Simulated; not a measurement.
Results of a calculation; reference values are marked as such.
Species: Fr29+. Configuration: [Kr] 4d10 4f12. Code: a radial shooting solver on a logarithmic mesh with Libxc functionals. Model: scalar-relativistic Kohn-Sham, SCAN, spin-polarised, spherical densities, finite nucleus; open shells are filled with parallel spins first (spin-orbit coupling, left out, can overturn this in heavy ions); meta-GGA in the generalised Kohn-Sham scheme; Fermi nuclear charge, rms radius 5.6951 fm.

X-ray form factor f0, the Fourier transform of the density (f0(0) = 58):

| sin(theta)/lambda (1/angstrom) | f0 (electrons) |
|---|---|
| 0.05 | 57.904 |
| 0.1 | 57.617 |
| 0.15 | 57.143 |
| 0.2 | 56.490 |
| 0.25 | 55.666 |
| 0.3 | 54.684 |
| 0.4 | 52.299 |
| 0.5 | 49.463 |
| 0.6 | 46.315 |
| 0.8 | 39.638 |
| 1 | 33.242 |
| 1.25 | 26.565 |
| 1.5 | 21.703 |
| 2 | 16.263 |

The calculation behind this took 0.22 s of wall time on one thread (processor not recorded).
